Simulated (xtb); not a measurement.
C₄H₁₂F₂In₂, singlet, from a rough starting geometry (GFN-xTB shapes and energies of metal compounds can be far from the true ones); GFN2-xTB (xtb).

The xtb input:
```
$ xtb mol.xyz --gfn 2 --opt vtight --json

# file mol.xyz
20

In     1.78071722    -0.02844705     0.04882504
In    -1.78790796    -0.01624648     0.03313930
F      0.01474855     1.47684625     0.00328867
C      2.18187540     0.01704303     2.15308217
H      1.82227735    -0.97625067     2.52622328
H      1.59944503     0.82678478     2.69795128
H      3.20666961     0.13604697     2.35542881
C      2.18914450    -0.00568221    -2.17992626
H      2.44301787    -0.99181577    -2.43701647
H      2.99499116     0.64004888    -2.37546240
H      1.34702505     0.33550611    -2.72760169
F     -0.01812782    -1.39906247    -0.00002268
C     -2.20421369     0.00849286     2.12535552
H     -2.69771591    -0.92057166     2.46547340
H     -2.77437079     0.90079793     2.41159372
H     -1.25611265     0.01158736     2.65626727
C     -2.22145656     0.00122792    -2.15904664
H     -2.15340358    -1.02998847    -2.55733971
H     -1.48483509     0.61744801    -2.68168024
H     -3.17721570     0.39228488    -2.42424166
```

Question: What does xtb print? Leave out banner, timings and long lists.

Answer: 
```
   ID    Z sym.   atoms
    1   49 In     1, 2
    2    9 F      3, 12
    3    6 C      4, 8, 13, 17
    4    1 H      5-7, 9-11, 14-16, 18-20

           -------------------------------------------------
          |                Calculation Setup                |
           -------------------------------------------------

molecular fragmentation (1/2 indicates fragments):
11111111111111112222
# atoms in fragment 1/2:    16     4
 fragment masses (1/2) :      312.74       15.03
CMA distance (Bohr)    :   6.290
constraining FC (au)   :  0.0500

           -------------------------------------------------
          |                 G F N 2 - x T B                 |
           -------------------------------------------------

          ...................................................
          :                      SETUP                      :
          :.................................................:
          :  # basis functions                  56          :
          :  # atomic orbitals                  54          :
          :  # shells                           30          :
          :  # electrons                        48          :
          :  max. iterations                   250          :
          :  Hamiltonian                  GFN2-xTB          :
          :  restarted?                      false          :
          :  GBSA solvation                  false          :
          :  PC potential                    false          :
          :  electronic temp.          300.0000000     K    :
          :  accuracy                    1.0000000          :
          :  -> integral cutoff          0.2500000E+02      :
          :  -> integral neglect         0.1000000E-07      :
          :  -> SCF convergence          0.1000000E-05 Eh   :
          :  -> wf. convergence          0.1000000E-03 e    :
          :  Broyden damping             0.4000000          :
          :  net charge                          0          :
          :  unpaired electrons                  0          :
          ...................................................

 iter      E             dE          RMSdq      gap      omega  full diag
   1    -26.7271715 -0.267272E+02  0.238E+01    3.45       0.0  T
   2    -26.8542502 -0.127079E+00  0.519E+00    3.81       1.0  T
   3    -26.8611563 -0.690613E-02  0.855E+00    3.57       1.0  T
   4    -26.8683845 -0.722814E-02  0.244E+00    3.67       1.0  T
[...]
 * total energy  :   -26.6576815 Eh     change        0.1415280E-08 Eh
 * total energy  :   -26.6576819 Eh     change       -0.4484978E-06 Eh
 * total energy  :   -26.6576822 Eh     change       -0.3193563E-06 Eh
 * total energy  :   -26.6576822 Eh     change        0.3071608E-07 Eh
 * total energy  :   -26.6576826 Eh     change       -0.4131560E-06 Eh
 * total energy  :   -26.6576828 Eh     change       -0.2411758E-06 Eh
 * total energy  :   -26.6576829 Eh     change       -0.8364143E-08 Eh
 * total energy  :   -26.6576830 Eh     change       -0.1500886E-06 Eh
 * total energy  :   -26.6576833 Eh     change       -0.2800042E-06 Eh
 * total energy  :   -26.6576838 Eh     change       -0.4676687E-06 Eh
 * total energy  :   -26.6576839 Eh     change       -0.1649276E-06 Eh
 * total energy  :   -26.6576840 Eh     change       -0.7449031E-07 Eh
   *** GEOMETRY OPTIMIZATION CONVERGED AFTER 123 ITERATIONS ***
         :: total energy             -26.657683989945 Eh    ::
[...]
     1  49 In   2.727 --     4 C    0.799     8 C    0.799    12 F    0.450
                             3 F    0.445
     2  49 In   2.727 --    13 C    0.799    17 C    0.799     3 F    0.450
                            12 F    0.445
     3   9 F    1.049 --     2 In   0.450     1 In   0.445
     4   6 C    3.987 --     7 H    0.950     5 H    0.941     6 H    0.938
                             1 In   0.799     8 C    0.294
     5   1 H    0.993 --     4 C    0.941
     6   1 H    0.991 --     4 C    0.938
     7   1 H    0.997 --     4 C    0.950
     8   6 C    3.987 --    10 H    0.950     9 H    0.941    11 H    0.938
                             1 In   0.799     4 C    0.294
     9   1 H    0.993 --     8 C    0.941
    10   1 H    0.997 --     8 C    0.950
    11   1 H    0.991 --     8 C    0.938
    12   9 F    1.049 --     1 In   0.450     2 In   0.445
    13   6 C    3.987 --    14 H    0.950    15 H    0.941    16 H    0.938
                             2 In   0.799    17 C    0.294
    14   1 H    0.997 --    13 C    0.950
    15   1 H    0.993 --    13 C    0.941
    16   1 H    0.991 --    13 C    0.938
    17   6 C    3.987 --    20 H    0.950    19 H    0.941    18 H    0.938
                             2 In   0.799    13 C    0.294
    18   1 H    0.991 --    17 C    0.938
    19   1 H    0.993 --    17 C    0.941
    20   1 H    0.997 --    17 C    0.950
 ---------------------------------------------------------------------------

Topologies differ in total number of bonds
Writing topology from bond orders to xtbtopo.mol

molecular dipole:
                 x           y           z       tot (Debye)
 q only:       -0.002       0.001      -0.007
   full:       -0.002       0.002      -0.007       0.019
molecular quadrupole (traceless):
                xx          xy          yy          xz          yz          zz
 q only:        8.158       0.107     -15.668      -0.005       0.084       7.511
  q+dip:        6.110       0.105     -16.110      -0.021       0.094      10.000
   full:       12.784       0.206     -13.932       0.025       0.055       1.148

optimized geometry written to: xtbopt.xyz

           -------------------------------------------------
          | TOTAL ENERGY              -26.657683989945 Eh   |
          | GRADIENT NORM               0.000118582664 Eh/α |
          | HOMO-LUMO GAP               3.570857965351 eV   |
           -------------------------------------------------

normal termination of xtb
```
